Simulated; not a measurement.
The numbers below are computed, except where a source is named.
All-electron atom: Sg II in [Rn] 5f12 6d3 7s2 7p2 (not the ground configuration). Code: a radial shooting solver on a logarithmic mesh with Libxc functionals. Model: Dirac Kohn-Sham, LDA (Slater exchange, Perdew-Wang correlation), spin-unpolarised, spherical densities, finite nucleus; open shells fill j = l - 1/2 first; Fermi nuclear charge, rms radius 5.97 fm (estimated from 0.836 A^(1/3) + 0.57 fm).

Radial electron density D(r) = 4 pi r^2 rho(r):

```
   r/bohr * D(r) (the largest magnitude, 213, reaches the edge; | marks zero)
 0.001245 |                *
 0.001462 |                   *
 0.001715 |                      *
 0.002013 |                          *
 0.002362 |                             *
 0.002772 |                                 *
 0.003253 |                                     *
 0.003817 |                                        *
 0.004515 |                                           *
 0.005299 |                                             *
 0.006218 |                                              *
 0.007297 |                                              *
 0.008563 |                                            *
  0.01005 |                                          *
  0.01179 |                                        *
  0.01384 |                                       *
  0.01624 |                                       *
  0.01921 |                                          *
  0.02254 |                                              *
  0.02646 |                                                  *
  0.03105 |                                                     *
  0.03643 |                                                     *
  0.04275 |                                                  *
  0.05017 |                                              *
  0.05888 |                                            *
   0.0691 |                                              *
  0.08174 |                                                   *
  0.09592 |                                                      *
   0.1126 |                                                   *
   0.1321 |                                           *
    0.155 |                                     *
   0.1819 |                                     *
   0.2135 |                                        *
   0.2505 |                                        *
    0.294 |                                 *
   0.3477 |                      *
   0.4081 |                *
   0.4789 |               *
    0.562 |               *
   0.6595 |             *
   0.7739 |          *
   0.9082 |       *
    1.066 |     *
    1.251 |   *
     1.48 |  *
    1.736 | *
    2.038 |*
    2.391 |*
    2.806 |*
    3.293 *
    3.864 *
    4.535 *
    5.321 *
    6.295 *
    7.387 *
    8.669 *
```

D(r) has 5 maxima, at r = 0.00652, 0.0339, 0.0967, 0.231, 0.511 bohr, and minima at 0.0146, 0.0594, 0.168, 0.475 bohr, inside which lie 2.18, 10.65, 30.36, 64.34 electrons.

The calculation behind this needed 0.27 s of wall time on one thread (processor not recorded).
